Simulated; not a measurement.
Results of a calculation; reference values are marked as such.
Task: The mean radii <r> (bohr) of the occupied orbitals of an atom or ion are listed with their occupations. Level of theory: Dirac Kohn-Sham, LDA (Slater exchange, Perdew-Wang correlation), spin-unpolarised, spherical densities, point nucleus (a radial shooting solver on a logarithmic mesh with Libxc functionals).

| orbital | occ. | <r> |
|---|---|---|
| 1s1/2 | 2 | 0.01007 |
| 2s1/2 | 2 | 0.04097 |
| 2p1/2 | 2 | 0.03203 |
| 2p3/2 | 4 | 0.04467 |

Name the element and its charge. Open shells, if any, fill j = l - 1/2 first.

Result: Z = 110, darmstadtium, charge +100: Ds100+ in [Ne]. The 1s radius gives Z: for a bare nucleus <r> = (2 gamma + 1)/(2Z) with gamma = sqrt(1 - (Z/c)^2), 0.009967 bohr for Z = 110, and screening makes it slightly larger (0.01007 here). The occupations add up to 10, and the charge is Z minus that.

The calculation behind this took 0.03 s on one thread (processor not recorded).
